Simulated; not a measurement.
The inner images of a band of CH3AlCl2 + H2 (9 atoms, charge 0, multiplicity 1) are given out of order.

Computed with RHF/def2-SVP.

First end point:

```xyz
9
Properties=species:S:1:pos:R:3
Al 0.002 -0.414 0.072
Cl -0.001 -0.906 2.118
C 1.652 -0.059 -0.888
H 2.080 -0.998 -1.255
H 1.488 0.584 -1.755
H 2.400 0.407 -0.244
Cl -1.866 -0.411 -0.894
H -0.234 2.643 0.635
H -0.095 2.394 1.326
```

Last end point:

```xyz
9
Properties=species:S:1:pos:R:3
Al -0.002 0.794 -0.506
Cl 0.271 0.118 2.324
C 1.696 -0.023 -1.027
H 1.701 -1.105 -0.864
H 1.885 0.140 -2.094
H 2.541 0.408 -0.482
Cl -1.811 -0.274 -0.870
H -0.196 2.308 -0.123
H -0.661 0.875 2.757
```

**Question.** Put them in order from the first end to the last, with their energies above the first end.
A.
```xyz
9
Properties=species:S:1:pos:R:3
Al -0.080 0.631 -0.425
Cl 0.065 0.011 2.362
C 1.676 0.001 -1.000
H 1.742 -1.085 -1.091
H 1.905 0.425 -1.984
H 2.464 0.335 -0.318
Cl -1.846 -0.423 -0.966
H -0.315 2.084 0.142
H -0.187 1.262 2.394
```
B.
```xyz
9
Properties=species:S:1:pos:R:3
Al -0.056 0.724 -0.507
Cl 0.153 0.024 2.335
C 1.684 -0.010 -1.016
H 1.698 -1.102 -0.978
H 1.931 0.278 -2.044
H 2.487 0.364 -0.375
Cl -1.817 -0.366 -0.999
H -0.294 2.208 -0.036
H -0.362 1.121 2.733
```
C.
```xyz
9
Properties=species:S:1:pos:R:3
Al 0.009 -0.256 0.124
Cl 0.020 -0.762 2.171
C 1.659 -0.010 -0.870
H 2.004 -0.980 -1.242
H 1.525 0.639 -1.738
H 2.457 0.400 -0.247
Cl -1.865 -0.246 -0.836
H -0.277 2.339 0.530
H -0.107 2.116 1.222
```
D.
```xyz
9
Properties=species:S:1:pos:R:3
Al -0.052 0.413 -0.137
Cl 0.037 -0.011 2.272
C 1.677 0.055 -0.949
H 1.807 -1.016 -1.130
H 1.765 0.561 -1.916
H 2.504 0.392 -0.320
Cl -1.881 -0.328 -0.885
H -0.265 1.904 0.597
H -0.168 1.269 1.583
```
E.
```xyz
9
Properties=species:S:1:pos:R:3
Al 0.011 -0.039 0.121
Cl 0.062 -0.513 2.193
C 1.666 0.035 -0.895
H 1.893 -1.004 -1.162
H 1.625 0.599 -1.830
H 2.507 0.401 -0.302
Cl -1.857 -0.211 -0.846
H -0.276 2.141 0.579
H -0.208 1.832 1.257
```
F.
```xyz
9
Properties=species:S:1:pos:R:3
Al -0.075 0.558 -0.312
Cl 0.039 0.016 2.366
C 1.677 0.022 -0.972
H 1.790 -1.054 -1.115
H 1.826 0.502 -1.945
H 2.481 0.368 -0.316
Cl -1.877 -0.380 -0.912
H -0.280 1.983 0.356
H -0.156 1.226 1.964
```
G.
```xyz
9
Properties=species:S:1:pos:R:3
Al -0.016 0.185 0.032
Cl 0.066 -0.228 2.213
C 1.670 0.066 -0.935
H 1.811 -1.006 -1.125
H 1.734 0.568 -1.903
H 2.510 0.394 -0.320
Cl -1.867 -0.279 -0.873
H -0.273 1.977 0.677
H -0.211 1.563 1.347
```

**Answer.** C (+0.01 eV), E (+0.12 eV), G (+0.71 eV), D (+1.89 eV), F (+1.48 eV), A (+1.28 eV), B (+1.23 eV).

Time of the run: 2.2 min on 1 thread of Intel(R) Xeon(R) Platinum 8488C (Sapphire Rapids), with other jobs on the host, peak memory 0.19 GiB.
